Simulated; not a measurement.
A made-up structure of CH₄BNS, closed shell:

B1  (-0.482, 0.290, -0.713)
C2  (0.734, 0.333, 0.245)
N3  (1.634, 0.326, 0.968)
S4  (-1.178, -1.478, -0.511)
H5  (-1.227, 1.188, -0.406)
H6  (-0.027, 0.421, -1.824)
H7  (-1.078, 0.226, 0.269)
H8  (-1.847, -1.284, 0.637)
(Å)

It is relaxed with PBE-D4/def2-SVP and then PBE0-D4/def2-TZVP. Atoms count as bonded within 1.22 times the sum of their covalent radii (H–H: 0.88 Å). The end point is not checked to be a true minimum.

Task: Does its bonding change? (A judgement: the text doesn't fix the answer.)

Result: Computed: Yes. Formed: H5–H7; broken: B1–H5, B1–H7.

Where it ends: The first stage lowers the energy by 2.28 eV in 27 steps. It ends as a complex of CH₂BNS ([N][C][BH][SH]) + H₂:
B1  (-0.097, -0.562, -0.833)
C2  (0.819, -0.049, 0.275)
N3  (1.505, 0.334, 1.119)
S4  (-1.274, -1.839, -0.535)
H5  (-1.387, 2.245, 0.104)
H6  (-0.037, -0.113, -1.931)
H7  (-1.982, 2.049, -0.303)
H8  (-1.017, -2.044, 0.769)
(Å)

Labels in which every atom is bracketed show which atoms are joined, not bond orders.

For scale, one of the runs: PBE0-D4/def2-TZVP relaxation, 154 basis functions, launched by `dft run in.yaml --threads 2 --pin off --events-out ev --progress --plain --max-ram 4352MiB`. The run took about 55 s on 2 CPU threads of an Arm Neoverse V2 (shared host).
